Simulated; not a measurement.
Reactions of Cl3H2NZr, SMILES `[NH2][Zr]([Cl])([Cl])[Cl]`.

Gas-phase electronic energies from the program, PBE0-D4/def2-TZVP geometries. CBS: MP2 limit from def2 TZ/QZ plus the TZ coupled-cluster correction, frozen cores. This one scheme is used for every species. def2 core potentials past Kr. For Br, Ge, I, W, Zr outer-core shells are correlated without core-valence functions, which leaves a few kJ/mol of doubt a bond. Scalar relativity is left out up to krypton. One conformer a species, not always the lowest.

Question: Order these by ΔE at CCSD(T)/CBS, lowest first. (Best estimate.)
A. `[NH2][Zr]([Cl])([Cl])[Cl]` + CH₃NH₂ → `C[NH][Zr]([Cl])([Cl])[Cl]` + NH₃
B. `[NH2][Zr]([Cl])([Cl])[Cl]` + H₂O → `[NH2][Zr]([OH])([Cl])[Cl]` + HCl
C. `[NH2][Zr]([Cl])([Cl])[Cl]` + HBr → `[Cl][Zr]([Cl])([Cl])[Br]` + NH₃
D. `[NH2][Zr]([Cl])([Cl])[Cl]` + `[CH3][W](=[O])([F])=[S]` → `[NH2][Zr]([F])([Cl])[Cl]` + `[CH3][W](=[O])(=[S])[Cl]`
E. `[NH2][Zr]([Cl])([Cl])[Cl]` + HI → `[Cl][Zr]([Cl])([Cl])[I]` + NH₃
F. `[NH2][Zr]([Cl])([Cl])[Cl]` + `C[SiH2][GeH3]` → `[CH3][Zr]([Cl])([Cl])[Cl]` + `N[SiH2][GeH3]`
G. `[NH2][Zr]([Cl])([Cl])[Cl]` + NH₃ → `[NH2][Zr]([NH2])([Cl])[Cl]` + HCl

Answer: C (-91.0 kJ/mol), E (-82.3 kJ/mol), D (-21.8 kJ/mol), A (-13.6 kJ/mol), B (+26.6 kJ/mol), F (+67.1 kJ/mol), G (+94.2 kJ/mol).

Largest T1 diagnostic: 0.023, for `[CH3][W](=[O])([F])=[S]`.

Wall-clock times of runs on species here: PBE0-D4/def2-TZVP vibrational analysis (17 runs), 0.8 s to 6.9 min each. They ran on 2 to 4 threads of various AMD EPYC, Arm Neoverse and Intel Xeon processors (where recorded), plus one NVIDIA H100 GPU for 2 of the runs. Some shared hosts and GPUs; development build.
